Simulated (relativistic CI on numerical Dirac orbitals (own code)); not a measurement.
Level scheme of Ts XLIV

Calculated at this level of theory: Dirac-Coulomb-Breit CI, separate exchange-only KLI orbitals for each configuration, model QED (radiative potential, 1s self-energy scaled to tabulated hydrogen-like ionisation energies up to Z = 110 and extrapolated), unscaled Slater integrals (own radial code, finite nucleus).

Configuration list (outside the closed core [Kr] 4d10 4f14): 5s²5p⁶5d⁶, 5s²5p⁶5d⁵5f, 5s²5p⁵5d⁷, 5s²5p⁶5d⁵5g, 5s²5p⁶5d⁵6s, 5s²5p⁵5d⁶5f, 5s5p⁶5d⁷, 5s²5p⁶5d⁴5f6s, 5s²5p⁶5d⁵6p, 5s²5p⁵5d⁶5g, 5s5p⁶5d⁶5f, 5s²5p⁶5d⁴6s6p, 5s²5p⁶5d⁵7s, 5s²5p⁶5d⁵8s, 5s²5p⁶5d⁴6s², 5s²5p⁶5d³5f6s², 5s²5p⁶5d³5g6s², 5s²5p⁵5d⁴5f6s², 5p⁶5d⁸, 5p⁵5d⁹, 5p⁵5d⁸5f. Double excitations out of closed p, d and f shells are left out; levels of such configurations are missing from the list, as are those of other unlisted configurations, and high levels can miss mixing partners. These lack a partner that the ground configuration has and come out too high: 5s²5p⁵5d⁶5g.

The lowest level is 5s²5p⁶5d⁶ ³F4, with 42 % of that term; Hund's rules for 5s²5p⁶5d⁶ give ⁵D with J = 4, of which the calculation keeps J, while another term leads.

| No. | Configuration | Term | J | E (eV) | % | Next component (%) | Lifetime (s) |
| --- | --- | --- | --- | --- | --- | --- | --- |
| 1 | 5s²5p⁶5d⁶ | ³F | 4 | 0.000 | 42 | 24 ⁵D |  |
| 2 | 5s²5p⁶5d⁶ | ³P | 2 | 2.985 | 35 | 23 ³D | 8.64e+01 |
| 3 | 5s²5p⁶5d⁶ | ³P | 0 | 10.952 | 59 | 30 ¹S | 1.65e-01 |
| 4 | 5s²5p⁶5d⁶ | ⁵D | 3 | 48.006 | 54 | 28 ³F | 7.04e-07 |
| 5 | 5s²5p⁶5d⁶ | ⁵D | 4 | 48.199 | 46 | 22 ³H | 8.02e-07 |
| 6 | 5s²5p⁶5d⁶ | ⁵D | 1 | 50.045 | 40 | 31 ³P | 6.01e-07 |
| 7 | 5s²5p⁶5d⁶ | ³G | 5 | 51.277 | 62 | 37 ³H | 3.58e-06 |
| 8 | 5s²5p⁶5d⁶ | ³H | 6 | 51.452 | 63 | 37 ¹I | 1.80e-03 |
| 9 | 5s²5p⁶5d⁶ | ³F | 2 | 54.083 | 46 | 26 ³P | 1.27e-06 |
| 10 | 5s²5p⁶5d⁶ | ³D | 3 | 54.654 | 33 | 25 ³G | 2.13e-06 |
| 11 | 5s²5p⁶5d⁶ | ³P | 0 | 57.398 | 54 | 39 ¹S | 4.27e-05 |
| 12 | 5s²5p⁶5d⁶ | ³P | 1 | 59.746 | 74 | 20 ³D | 1.63e-06 |
| 13 | 5s²5p⁶5d⁶ | ¹G | 4 | 60.167 | 49 | 24 ³F | 3.17e-05 |
| 14 | 5s²5p⁶5d⁶ | ³F | 3 | 60.418 | 59 | 35 ¹F | 3.06e-06 |
| 15 | 5s²5p⁶5d⁶ | ¹D | 2 | 60.531 | 28 | 25 ³P | 7.63e-06 |
| 16 | 5s²5p⁶5d⁶ | ⁵D | 2 | 98.371 | 65 | 21 ³P | 3.44e-07 |
| 17 | 5s²5p⁶5d⁶ | ⁵D | 0 | 99.450 | 66 | 31 ¹S | 3.08e-07 |
| 18 | 5s²5p⁶5d⁶ | ³H | 4 | 100.610 | 41 | 34 ³F | 4.46e-07 |
| 19 | 5s²5p⁶5d⁶ | ⁵D | 3 | 101.352 | 37 | 18 ³G | 4.64e-07 |
| 20 | 5s²5p⁶5d⁶ | ³H | 5 | 102.253 | 62 | 37 ³G | 7.41e-07 |
| 21 | 5s²5p⁶5d⁶ | ¹I | 6 | 103.634 | 63 | 37 ³H | 1.29e-06 |
| 22 | 5s²5p⁶5d⁶ | ³F | 3 | 104.759 | 44 | 34 ³G | 6.67e-07 |
| 23 | 5s²5p⁶5d⁶ | ³D | 1 | 104.959 | 51 | 37 ³P | 5.42e-07 |
| 24 | 5s²5p⁶5d⁶ | ¹G | 4 | 106.191 | 48 | 39 ³G | 9.17e-07 |
| 25 | 5s²5p⁶5d⁶ | ³F | 2 | 106.685 | 35 | 30 ³P | 8.13e-07 |
| 26 | 5s²5p⁶5d⁶ | ³F | 2 | 111.505 | 61 | 24 ³P | 5.10e-07 |
| 27 | 5s²5p⁶5d⁶ | ³F | 4 | 112.777 | 62 | 33 ¹G | 8.45e-07 |
| 28 | 5s²5p⁶5d⁶ | ¹D | 2 | 118.833 | 71 | 11 ³P | 9.79e-07 |
| 29 | 5s²5p⁶5d⁶ | ¹S | 0 | 125.925 | 77 | 21 ³P | 7.36e-07 |
| 30 | 5s²5p⁶5d⁶ | ³P | 1 | 151.755 | 57 | 43 ⁵D | 2.23e-07 |
| 31 | 5s²5p⁶5d⁶ | ¹G | 4 | 156.374 | 33 | 24 ³F | 3.33e-07 |
| 32 | 5s²5p⁶5d⁶ | ³P | 2 | 158.260 | 26 | 26 ¹D | 3.42e-07 |
| 33 | 5s²5p⁶5d⁶ | ³F | 3 | 158.936 | 36 | 22 ¹F | 3.58e-07 |
| 34 | 5s²5p⁶5d⁶ | ³P | 0 | 207.742 | 62 | 22 ¹S | 1.85e-07 |
| 35 | 5d⁵(2F)5f | ³H° | 4 | 227.101 | 20 | 19 ³G° | 2.47e-10 |
| 36 | 5d⁵(2F)5f | ³G° | 3 | 228.223 | 19 | 18 ³F° | 3.57e-10 |
| 37 | 5d⁵(2F)5f | ³F° | 2 | 230.048 | 25 | 17 ³D° | 9.72e-10 |
| 38 | 5d⁵(2D)5f | ³D° | 1 | 231.837 | 23 | 22 ⁵D° | 3.25e-10 |
| 39 | 5d⁵(2D)5f | ³H° | 5 | 232.116 | 19 | 17 ³G° | 8.12e-10 |
| 40 | 5d⁵(2D)5f | ³P° | 0 | 233.401 | 44 | 38 ⁵D° | 3.97e-09 |
| 41 | 5p⁵5d⁷(4F) | ⁵G° | 6 | 233.812 | 56 | 35 ³H° | 6.08e-11 |
| 42 | 5p⁵5d⁷(2G) | ³G° | 5 | 235.538 | 40 | 31 ⁵F° | 4.01e-11 |
| 43 | 5p⁵5d⁷(2P) | ³D° | 3 | 236.481 | 45 | 16 ³F° | 4.51e-11 |
| 44 | 5p⁵5d⁷(2D) | ³P° | 0 | 236.885 | 59 | 33 ¹S° | 5.84e-11 |
| 45 | 5p⁵5d⁷(2P) | ³P° | 2 | 238.235 | 22 | 18 ³D° | 4.15e-11 |
| 46 | 5p⁵5d⁷(2D) | ³F° | 4 | 239.973 | 24 | 14 5s²5p⁶5d⁵5f ³F° | 5.28e-11 |
| 47 | 5p⁵5d⁷(2D) | ³P° | 2 | 244.981 | 33 | 28 ¹D° | 5.13e-11 |
| 48 | 5p⁵5d⁷(2D) | ³F° | 4 | 245.455 | 44 | 18 ⁵D° | 5.66e-11 |
| 49 | 5d⁵(2D)5f | ³H° | 6 | 245.779 | 29 | 26 ⁵G° | 1.43e-09 |
| 50 | 5p⁵5d⁷(2D) | ³D° | 3 | 249.991 | 42 | 11 ³F° | 5.76e-11 |
| 51 | 5p⁵5d⁷(2D) | ³D° | 3 | 251.257 | 29 | 14 ⁵P° | 1.85e-12 |
| 52 | 5p⁵5d⁷(4F) | ³F° | 4 | 252.208 | 18 | 13 5s²5p⁶5d⁵5f ³F° | 1.52e-12 |
| 53 | 5p⁵5d⁷(2D) | ¹P° | 1 | 253.128 | 19 | 18 ³D° | 9.81e-12 |
| 54 | 5d⁵(2D)5f | ³G° | 5 | 254.418 | 19 | 16 ³H° | 1.37e-12 |
| 55 | 5p⁵5d⁷(2D) | ³P° | 1 | 254.570 | 21 | 16 ³S° | 1.82e-12 |
| 56 | 5d⁵(2F)5f | ³D° | 2 | 255.837 | 17 | 12 ⁵D° | 1.61e-12 |
| 57 | 5s²5p⁶5d⁵5f | ³G° | 3 | 255.980 | 16 | 15 ³F° | 1.43e-12 |
| 58 | 5d⁵(2D)5f | ³D° | 1 | 263.376 | 27 | 15 ⁵F° | 1.46e-12 |
| 59 | 5d⁵(4G)5f | ⁵I° | 4 | 273.976 | 20 | 19 ³H° | 2.65e-10 |
| 60 | 5d⁵(2F)5f | ³G° | 3 | 274.269 | 20 | 18 ⁷F° | 1.42e-10 |
| 61 | 5d⁵(6S)5f | ⁷F° | 2 | 275.077 | 22 | 19 ³F° | 5.84e-11 |
| 62 | 5d⁵(4G)5f | ³P° | 0 | 275.463 | 28 | 28 ⁵D° | 3.27e-10 |
| 63 | 5d⁵(6S)5f | ⁷F° | 1 | 275.743 | 26 | 25 ³D° | 3.69e-11 |
| 64 | 5d⁵(4G)5f | ⁵I° | 5 | 276.624 | 24 | 22 ³H° | 1.69e-10 |
| 65 | 5d⁵(2G)5f | ³K° | 6 | 276.902 | 28 | 28 ³I° | 3.31e-10 |
| 66 | 5d⁵(2F)5f | ³I° | 5 | 277.332 | 19 | 18 ³G° | 2.09e-10 |
| 67 | 5d⁵(4D)5f | ⁵G° | 3 | 277.500 | 21 | 21 ⁵H° | 3.01e-11 |
| 68 | 5d⁵(4G)5f | ³G° | 4 | 277.908 | 19 | 18 ⁵H° | 1.32e-10 |
| 69 | 5d⁵(4D)5f | ⁵G° | 2 | 278.114 | 44 | 17 ³F° | 5.87e-10 |
| 70 | 5d⁵(2H)5f | ³K° | 7 | 278.969 | 31 | 20 ³L° | 4.44e-09 |

Energies count from the lowest computed level; ° marks odd parity; lifetimes are radiative, by E1, M1, E2, M2, E3 decay to levels of this space only. Percentages are summed over parent terms; the parents shown are those of the largest component, closed shells are left out there.

The mean weight of the leading LS term, summed over parents, in these 70 levels is 39 %, and that of the leading jj configuration (from the same eigenvectors) 91 %, so jj coupling describes them better and the LS labels are nominal.

At this charge energies of transitions that change n are usually good to better than 1 %, and those within a shell (Δn = 0) to a few per cent.

LS names give the leading component of a level, which can be under half, so a name can repeat, a term be missing and a line seem to break the LS rules.

Timing: the run behind this took 15 s (wall time) on one thread of Arm Neoverse V2. The host was shared with other jobs, which can slow a run.
